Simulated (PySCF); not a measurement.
This PySCF input asks for the NMR shieldings of SMILES C#[C][Ga-]1([CH2]C#CC)[Cl+][BH2-][Cl+]1, C₆H₈BCl₂Ga; the geometry comes from GFN2-xTB.

```python
import basis_set_exchange as bse
import numpy as np
from pyscf import gto, dft
from pyscf.prop import nmr

atoms = """
C    -3.671130   -2.589793    1.067611
C    -2.680095   -1.992931    0.723754
Ga   -1.068969   -1.013119    0.148905
C     0.873909   -1.678449    0.014047
C     1.644849   -0.557134   -0.481772
C     2.217727    0.416226   -0.892000
C     2.981831    1.542534   -1.385553
Cl   -1.618170    0.265354   -1.692170
B    -1.530664    1.818401   -0.638600
Cl   -1.139478    1.107706    1.055644
H    -4.539901   -3.107214    1.368969
H     0.952290   -2.528795   -0.673257
H     1.251994   -1.996151    0.992612
H     2.310392    2.342565   -1.696830
H     3.587722    1.238245   -2.239336
H     3.639378    1.918558   -0.601552
H    -2.590274    2.333487   -0.611417
H    -0.630171    2.486827   -1.000232
"""
names = dict.fromkeys(["C", "Ga", "Cl", "B", "H"], "pcSseg-1")
basis = {el: gto.basis.parse(bse.get_basis(n, elements=[el], fmt="nwchem")) for el, n in names.items()}
mol = gto.M(atom=atoms, basis=basis, charge=0, verbose=0)
mf = dft.RKS(mol, xc="PBE0")
mf.grids.level = 2
mf.grids.alignment = dft.numint.BLKSIZE   # the property module wants whole blocks of grid points
mf.conv_tol = 1e-9
mf.kernel()

calc = nmr.RKS(mf)   # GIAO
C = mf.mo_coeff
Co = C[:, mf.mo_occ > 0]
resp = mf.gen_response(singlet=True, hermi=2)
def vind(x):   # induced exchange potential for any number of trial vectors
    d = np.einsum("pi,xij,qj->xpq", C, 2 * x.reshape(-1, C.shape[1], Co.shape[1]), Co, optimize=True)
    return np.einsum("xpq,pi,qj->xij", resp(d - d.transpose(0, 2, 1)), C, Co, optimize=True).ravel()
mo1, _ = nmr.rhf.solve_mo1(calc, with_cphf=vind)
sigma = calc.kernel(mo1)
for i, s in enumerate(sigma):   # ppm
    print("%2d %-2s %9.2f" % (i, mol.atom_pure_symbol(i), np.trace(s) / 3))
```

Task: What are the results?

Result: 
```
 0 C      85.00
 1 C      91.84
 2 Ga   1499.41
 3 C     173.78
 4 C     106.44
 5 C     101.91
 6 C     181.61
 7 Cl    907.09
 8 B     104.67
 9 Cl    907.98
10 H      29.81
11 H      29.60
12 H      29.60
13 H      29.53
14 H      29.62
15 H      29.63
16 H      27.62
17 H      27.64
```

These numbers come from an equivalent density-fitted implementation of the same equations, which agrees with the script to about 0.01 ppm for H and up to a few tenths of a ppm for heavy atoms, so last digits may differ.

Relativistic effects, spin–orbit coupling among them, are left out; they matter for Ga and for the light atoms bonded to it.

Size and cost of the density-fitted run: 248 basis functions, 2.1 min wall time on 1 thread of an Arm Neoverse N1, shared host; peak memory 1.2 GiB.
